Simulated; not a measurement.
Cost and result for the atomization energy of `OC(Cl)O[SiH3]` (10 atoms, 9 bonds).

```xyz
10

O     1.5108    0.6445    0.5462
C     0.9882   -0.5760    0.2140
Cl    1.6217   -1.8714    1.2964
O    -0.3811   -0.6228    0.2962
Si   -1.3707    0.3949   -0.5720
H     1.2755    0.8401    1.4616
H     1.3532   -0.8175   -0.7860
H    -1.4178    1.7467    0.0370
H    -2.7076   -0.2349   -0.5250
H    -0.8722    0.4964   -1.9683
```

The species carries charge 0 and has multiplicity 1. Geometry: relaxed with PBE0-D4/def2-TZVP. It is one conformer, not always the lowest. Program: an electronic-structure code. All runs use 4 threads of an Arm Neoverse V1 on a shared host. Times are those of one run each, without the atoms' runs, and a repeat can differ threefold. Electronic energies, without spin–orbit coupling; frozen cores. CCSD(T)/CBS adds CCSD(T) − MP2 in def2-TZVPP to the MP2 limit, and its time is that of the two runs behind it. T1 = 0.012. B3LYP takes the VWN-RPA correlation (the form of Gaussian; ORCA's B3LYP/G). HSE06 is the plane-wave form, built on full-range PBE exchange.

CCSD(T)/CBS is a level of theory with its own doubt, some kJ/mol a heavy atom from the limit and from the frozen cores, so smaller differences don't rank the functionals.

```tsv
level	functions	wall time	atomization (kJ/mol)	difference from CCSD(T)/CBS	per bond
PBE-D4/def2-TZVPP (with forces)	247	2.5 s	3546.7	53.2	5.9
PBE0-D4/def2-TZVPP	247	3 s	3465.1	-28.4	-3.2
BHLYP-D4/def2-TZVPP	247	3.1 s	3343.9	-149.6	-16.6
HSE06-D4/def2-TZVPP	247	3.3 s	3468.2	-25.3	-2.8
CAM-B3LYP-D4/def2-TZVPP	247	3.5 s	3492.8	-0.7	-0.1
CCSD(T)/def2-SVP	103	4.2 s	3247.1	-246.4	-27.4
B3LYP-D4/def2-TZVPP (with forces)	247	4.6 s	3466.0	-27.5	-3.1
r2SCAN-D4/def2-TZVPP (with forces)	247	5 s	3493.7	0.2	0.0
ωB97X-V/def2-TZVPP	247	7.5 s	3500.2	6.7	0.8
B97M-V/def2-TZVPP	247	9.5 s	3485.4	-8.1	-0.9
MP2/def2-QZVPP	461	23 s	3529.2	35.7	4.0
CCSD(T)/def2-TZVPP	247	2.5 min	3387.3	-106.2	-11.8
CCSD(T)/CBS(def2)	–	2.9 min	3493.5	0.0	0.0
```

In def2-TZVPP, CCSD(T) changes the Hartree–Fock value by +953.1 kJ/mol (the triples alone add +60.1 kJ/mol) and MP2 changes it by +1031.9 kJ/mol; breaking electron pairs costs correlation energy, which Hartree–Fock lacks. From PBE to PBE0 (25 % exact exchange), in def2-TZVPP and without D4, the atomization energy moves by −78.4 kJ/mol: exact exchange takes away binding that semilocal exchange gives to molecules. The D4 term adds +34.1 kJ/mol with B3LYP and +17.8 kJ/mol with PBE0; it sums over pairs of atoms, weighted by their polarisabilities, and B3LYP, whose exchange is more repulsive, gets the larger term.
